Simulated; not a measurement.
# MP2, SCS-MP2 and SOS-MP2 from spin components

System: C₃H₃, charge +1, singlet, at a GFN2-xTB geometry (a state made from the parent by changing its charge). Level: MP2/6-31G* in the program. Sums are taken with unrounded values, so a last digit can differ.

The input:
Input:
```yaml
crystal:
  periodic: [false, false, false]
  atoms:
    - {symbol: C, position_ang: [1.25797872, 0.12602999, 0.41916556]}
    - {symbol: C, position_ang: [0.09546177, 0.00580433, 0.03329170]}
    - {symbol: C, position_ang: [-1.16600528, -0.11676867, -0.38853805]}
    - {symbol: H, position_ang: [2.26494815, 0.24117708, 0.74906539]}
    - {symbol: H, position_ang: [-1.66396864, 0.70751037, -0.89936708]}
    - {symbol: H, position_ang: [-1.72559073, -1.03908139, -0.23321361]}
basis:
  gaussian:
    orbitals: 6-31G*
total_charge: 1
magnetization: {spin_polarized: false}
correlation: {method: mp2}
```

It gave an SCF energy of -114.950309 Eh, a same-spin correlation energy of -0.082791 Eh and an opposite-spin one of -0.263353 Eh.

Q: Work out the MP2, SCS-MP2 (6/5 and 1/3) and SOS-MP2 (1.3 and 0) correlation and total energies.

A: MP2: -0.263353 + (-0.082791) = -0.346144 Eh, total -115.296453 Eh, as the program printed. SCS-MP2: 1.2 × (-0.263353) + (-0.082791)/3 = -0.343620 Eh, total -115.293929 Eh. SOS-MP2: 1.3 × (-0.263353) = -0.342359 Eh, total -115.292668 Eh. Opposite spins carry 76 % of the MP2 correlation; same-spin pairs are already kept apart by exchange.
